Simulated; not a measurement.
CH₇ClOSi₂ (`OC([SiH3])[SiH2]Cl`). The species carries charge 0 and has multiplicity 1.

```
atom   x (Å)   y (Å)   z (Å)
  O1   1.004   0.707  -1.255
  C2   0.011   0.540  -0.246
 Si3  -1.351  -0.562  -0.960
 Si4   0.746  -0.169   1.330
 Cl5   2.415   0.981   1.749
  H6   1.755   1.175  -0.871
  H7  -0.466   1.500   0.014
  H8  -1.945   0.075  -2.162
  H9  -0.800  -1.894  -1.315
 H10  -2.397  -0.726   0.086
 H11  -0.191  -0.065   2.474
 H12   1.217  -1.562   1.154
```

Q: List the harmonic frequencies (cm⁻¹, unscaled) at PBE0-D4/def2-TZVP. (An estimate is asked.)

A: The calculation gave: 57, 107, 123, 174, 256, 272, 377, 513, 546, 554, 618, 671, 752, 807, 852, 913, 935, 946, 947, 1054, 1073, 1256, 1343, 2218, 2237, 2242, 2244, 2256, 2974, 3796.

Q: Is this a minimum?

A: Yes, all 30 modes are real.

Q: Give the ideal-gas thermochemistry at 298.15 K and 1 bar (rigid rotor, harmonic oscillator; point group C1, symmetry number 1).

A: Zero-point energy 198.1 kJ/mol; H(298) − E = 222.4 kJ/mol; entropy 377.3 J/(mol·K), of which translation 169.2, rotation 118.4, vibration 89.7; G(298) − E = 109.9 kJ/mol. Modes under 100 cm⁻¹ are hindered rotations or soft bends, so the harmonic entropy is rough.

Wall-clock times of runs on this molecule (12 atoms): PBE0-D4/def2-TZVP relaxation, 43 s; PBE0-D4/def2-TZVP vibrational analysis, 3.6 min. They ran on 4 threads (processor not recorded). The program was a development build.
